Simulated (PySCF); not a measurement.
## Electron correlation in No²⁺ (nobelium, charge +2)

[Rn] 5f13 6d1, one real determinant (an excited configuration). All numbers are calculated (PySCF 2.14, the spin-free X2C one-electron Hamiltonian (Gaussian nucleus), in cc-pVDZ-X2C (9s8p6d4f1g, 100 functions)). Frozen: [Xe] 4f14 5d10; 22 electrons correlated.

```
  level  correlation energy (mhartree)
   CCSD                        -757.95
    (T)                         -16.04
CCSD(T)                        -773.99
```

Diagnostics: T1 = 0.0080, D1 = 0.0387, largest double amplitude 0.063.

**Question.** Is a single reference adequate?

**Answer.** Yes, within this model without spin-orbit coupling: T1 lies below 0.03 and no double amplitude reaches 0.07.

The reference is one real determinant that mixes LS terms of this configuration.
